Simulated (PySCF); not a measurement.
PySCF input (CCSD(T)/cc-pVDZ):

```python
from pyscf import gto, scf, mp, cc as ccmod

mol = gto.M(
    atom='''
    Si   -0.50392268   -0.24438052   -0.41745619
    O     0.79281071    0.27433534    0.64173807
    H     0.71243174    1.22664445    0.71048216
    ''',
    basis='cc-pvdz',
    charge=-1,
    spin=0,
    verbose=4,
)

mf = scf.RHF(mol)
mf.conv_tol = 1e-10
mf.max_cycle = 100
mf.kernel()
mp2 = mp.MP2(mf, frozen=6).run()
cc = ccmod.CCSD(mf, frozen=6)
cc.max_cycle = 100
cc.kernel()
et = cc.ccsd_t()
print(f'E(CCSD(T)) = {cc.e_tot + et:.9f}')
```

Output:

```
PySCF version 2.14.0

[INPUT] verbose = 4
[INPUT] num. atoms = 3
[INPUT] num. electrons = 24
[INPUT] charge = -1
[INPUT] spin (= nelec alpha-beta = 2S) = 0
[INPUT] symmetry False subgroup None
[INPUT] Mole.unit = angstrom
[INPUT] Symbol           X                Y                Z      unit          X                Y                Z       unit  Magmom
[INPUT]  1 Si    -0.503922680000  -0.244380520000  -0.417456190000 AA   -0.952275853157  -0.461812252979  -0.788877868104 Bohr   0.0
[INPUT]  2 O      0.792810710000   0.274335340000   0.641738070000 AA    1.498195110522   0.518418658889   1.212709196007 Bohr   0.0
[INPUT]  3 H      0.712431740000   1.226644450000   0.710482160000 AA    1.346300871047   2.318022062718   1.342616698789 Bohr   0.0

nuclear repulsion = 41.5720415178122
number of shells = 13
number of NR pGTOs = 74
number of NR cGTOs = 37
basis = cc-pvdz
ecp = {}

******** <class 'pyscf.scf.hf.RHF'> ********
method = RHF
initial guess = minao
damping factor = 0
level_shift factor = 0
DIIS = <class 'pyscf.scf.diis.CDIIS'>
diis_start_cycle = 1
diis_space = 8
diis_damp = 0
SCF conv_tol = 1e-10
SCF conv_tol_grad = None
SCF max_cycles = 100
direct_scf = True
direct_scf_tol = 1e-13
Set gradient conv threshold to 1e-05
Initial guess from minao.
init E= -364.156659215105
  HOMO = -0.0381051807065416  LUMO = -0.0305459557731989  gap/eV = 0.20570
cycle= 1 E= -364.229657821185  delta_E= -0.073  |g|= 0.527  |ddm|= 1.77
  HOMO = 0.0550592467016306  LUMO = 0.29690227748345  gap/eV = 6.58088
cycle= 2 E= -364.265538620672  delta_E= -0.0359  |g|= 0.364  |ddm|= 0.633
  HOMO = 0.0448510647763056  LUMO = 0.284163095638705  gap/eV = 6.51201
cycle= 3 E= -364.290124248316  delta_E= -0.0246  |g|= 0.0311  |ddm|= 0.218
  HOMO = 0.0380877194121272  LUMO = 0.278721865676087  gap/eV = 6.54799
cycle= 4 E= -364.290511879315  delta_E= -0.000388  |g|= 0.00687  |ddm|= 0.0477
  HOMO = 0.038606330640123  LUMO = 0.279519810278878  gap/eV = 6.55559
cycle= 5 E= -364.290546055377  delta_E= -3.42e-05  |g|= 0.00191  |ddm|= 0.0184
  HOMO = 0.0385731482076928  LUMO = 0.279540110301291  gap/eV = 6.55705
cycle= 6 E= -364.290550140229  delta_E= -4.08e-06  |g|= 0.000678  |ddm|= 0.0064
  HOMO = 0.038542274108079  LUMO = 0.279521168396855  gap/eV = 6.55737
cycle= 7 E= -364.290550910092  delta_E= -7.7e-07  |g|= 0.000193  |ddm|= 0.00338
  HOMO = 0.0385319101154513  LUMO = 0.279506131263827  gap/eV = 6.55724
cycle= 8 E= -364.290550999621  delta_E= -8.95e-08  |g|= 7.31e-05  |ddm|= 0.00122
  HOMO = 0.0385382539107377  LUMO = 0.279510680472765  gap/eV = 6.55719
cycle= 9 E= -364.290551014899  delta_E= -1.53e-08  |g|= 2.3e-05  |ddm|= 0.000586
  HOMO = 0.0385361215582956  LUMO = 0.279509403710526  gap/eV = 6.55722
cycle= 10 E= -364.290551016135  delta_E= -1.24e-09  |g|= 6.19e-06  |ddm|= 0.000179
  HOMO = 0.0385361040126853  LUMO = 0.279509719557137  gap/eV = 6.55723
cycle= 11 E= -364.290551016188  delta_E= -5.34e-11  |g|= 1.41e-06  |ddm|= 3.94e-05
  HOMO = 0.0385360296186832  LUMO = 0.279509705429549  gap/eV = 6.55723
Extra cycle  E= -364.29055101619  delta_E= -1.71e-12  |g|= 8.34e-07  |ddm|= 2.45e-06
converged SCF energy = -364.29055101619

******** <class 'pyscf.mp.mp2.RMP2'> ********
nocc = 6, nmo = 31
frozen orbitals 6
E(RMP2) = -364.561896712961  E_corr = -0.271345696771049
E(SCS-RMP2) = -364.558441609147  E_corr = -0.267890592957403
E_corr(same-spin) = -0.0666048959629103
E_corr(oppo-spin) = -0.204740800808139

******** <class 'pyscf.cc.ccsd.CCSD'> ********
CC2 = 0
CCSD nocc = 6, nmo = 31
frozen orbitals 6
max_cycle = 100
direct = 0
conv_tol = 1e-07
conv_tol_normt = 1e-05
diis_space = 6
diis_start_cycle = 0
diis_start_energy_diff = 1e+09
Init t2, MP2 energy = -364.561896697799  E_corr(MP2) -0.271345681609442
Init E_corr(CCSD) = -0.271345681609697
cycle = 1  E_corr(CCSD) = -0.280603951569258  dE = -0.00925826996  norm(t1,t2) = 0.0667123
cycle = 2  E_corr(CCSD) = -0.29007080297024  dE = -0.0094668514  norm(t1,t2) = 0.02941
cycle = 3  E_corr(CCSD) = -0.291445307048926  dE = -0.00137450408  norm(t1,t2) = 0.0192571
cycle = 4  E_corr(CCSD) = -0.294296234925814  dE = -0.00285092788  norm(t1,t2) = 0.0127424
cycle = 5  E_corr(CCSD) = -0.294077682569031  dE = 0.000218552357  norm(t1,t2) = 0.00708532
cycle = 6  E_corr(CCSD) = -0.293940692969514  dE = 0.0001369896  norm(t1,t2) = 0.00351084
cycle = 7  E_corr(CCSD) = -0.294102889241639  dE = -0.000162196272  norm(t1,t2) = 0.00164179
cycle = 8  E_corr(CCSD) = -0.294135318045856  dE = -3.24288042e-05  norm(t1,t2) = 0.000516577
cycle = 9  E_corr(CCSD) = -0.294125325737379  dE = 9.99230848e-06  norm(t1,t2) = 0.000242068
cycle = 10  E_corr(CCSD) = -0.294125534279541  dE = -2.08542162e-07  norm(t1,t2) = 7.79743e-05
cycle = 11  E_corr(CCSD) = -0.2941253350211  dE = 1.99258441e-07  norm(t1,t2) = 2.76527e-05
cycle = 12  E_corr(CCSD) = -0.294124565234851  dE = 7.69786249e-07  norm(t1,t2) = 1.22019e-05
cycle = 13  E_corr(CCSD) = -0.294124364889043  dE = 2.00345808e-07  norm(t1,t2) = 6.03941e-06
cycle = 14  E_corr(CCSD) = -0.294124176955174  dE = 1.8793387e-07  norm(t1,t2) = 3.27507e-06
cycle = 15  E_corr(CCSD) = -0.294124170832611  dE = 6.12256229e-09  norm(t1,t2) = 1.9768e-06
CCSD converged
E(CCSD) = -364.5846751870223  E_corr = -0.2941241708326113
CCSD(T) correction = -0.00793876045041496
E(CCSD(T)) = -364.592613947
```
